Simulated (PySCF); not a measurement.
C4H12Al2F2, singlet, geometry from GFN2-xTB (such geometries of metal compounds can be far from the true shape).

Input for PySCF:
```python
from pyscf import gto, scf, dft

mol = gto.M(
    atom='''
Al    1.439670   -0.013625    0.019492
Al   -1.439209    0.013109   -0.019036
F     0.011852    1.166858    0.004279
C     2.186343   -0.026599    1.855478
H     1.907402   -0.917632    2.427831
H     1.870605    0.833356    2.455638
H     3.278521   -0.003649    1.833993
C     2.151819   -0.014332   -1.830677
H     2.837957   -0.844466   -2.018567
H     2.710634    0.895459   -2.067418
H     1.353767   -0.092715   -2.578612
F    -0.011747   -1.167244    0.001135
C    -2.159991    0.020464    1.827635
H    -2.815573   -0.831475    2.027290
H    -2.753953    0.912514    2.044904
H    -1.363778   -0.015084    2.580741
C    -2.178706    0.021340   -1.858001
H    -1.963343   -0.898479   -2.411825
H    -1.799472    0.844376   -2.473083
H    -3.266493    0.122737   -1.842145
''',
    basis='sto-3g',
    charge=0,
    spin=0,
    verbose=5,
)

mf = dft.RKS(mol)
mf.xc = 'wb97x'
mf.kernel()
```

**Question.** Estimate the Mulliken (on the basis functions themselves) charges in atom order that WB97X/STO-3G (PySCF) returns for this input.

**Answer.** Al1 0.87, Al2 0.87, F3 -0.27, C4 -0.44, H5 0.05, H6 0.05, H7 0.05, C8 -0.44, H9 0.05, H10 0.05, H11 0.05, F12 -0.27, C13 -0.44, H14 0.05, H15 0.05, H16 0.05, C17 -0.44, H18 0.05, H19 0.05, H20 0.05

**Question.** What dipole moment does WB97X/STO-3G give?

**Answer.** 0.00 D

**Question.** What number of basis functions does WB97X/STO-3G give?

**Answer.** 60

**Question.** What is the computed nuclear repulsion energy (WB97X/STO-3G)?

**Answer.** 557.8506 Eh

**Question.** Give the HOMO energy at the level WB97X/STO-3G.

**Answer.** -7.41 eV
